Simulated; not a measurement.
Values are calculated unless marked as measured or tabulated.
Species: Am IV. Configuration: [Hg] 5f7 6p5 (not the ground configuration).

Code: a radial shooting solver on a logarithmic mesh with Libxc functionals. Model: scalar-relativistic Kohn-Sham, PBE, spin-unpolarised, spherical densities, finite nucleus; Fermi nuclear charge, rms radius 5.9048 fm.

Energy parts (eV):
| part | energy |
|---|---|
| total | -826243.03 |
| kinetic | 983794.81 |
| electron-nucleus | -2100353.50 |
| Hartree | 303906.33 |
| exchange-correlation | -13590.66 |

Orbitals (lengths in bohr, moments of r in powers of bohr; r(90%) holds 90 % of the orbital's charge):
orbital,occ.,eigenvalue (eV),r(90%),<r>
1s,2,-125426.2,0.0242,0.01301
2s,2,-23766.32,0.0854,0.05460
2p,6,-19535.63,0.0840,0.05131
3s,2,-6081.508,0.207,0.1409
3p,6,-4915.514,0.218,0.1459
3d,10,-3949.974,0.206,0.1329
4s,2,-1596.845,0.435,0.3041
4p,6,-1216.243,0.474,0.3288
4d,10,-849.2614,0.503,0.3405
4f,14,-466.6107,0.515,0.3338
5s,2,-378.2336,0.883,0.6264
5p,6,-258.6847,1.00,0.7068
5d,10,-137.1357,1.20,0.8245
6s,2,-76.5256,1.95,1.377
6p,5,-48.0427,2.43,1.693
5f,7,-28.1370,2.04,1.270

The highest occupied level is 5f at -28.137 eV. The density falls to 0.001 e/bohr^3 at r = 3.51 bohr. Summed over all electrons, <r^2> = 50.48 bohr^2, which gives a Langevin (diamagnetic) susceptibility term of -40 x 10^-6 cm^3/mol. The electron density at the nucleus is 8.752e+06 e/bohr^3 (large components only).

Time and hardware: the calculation behind this took 0.18 s of wall time on one thread (processor not recorded).
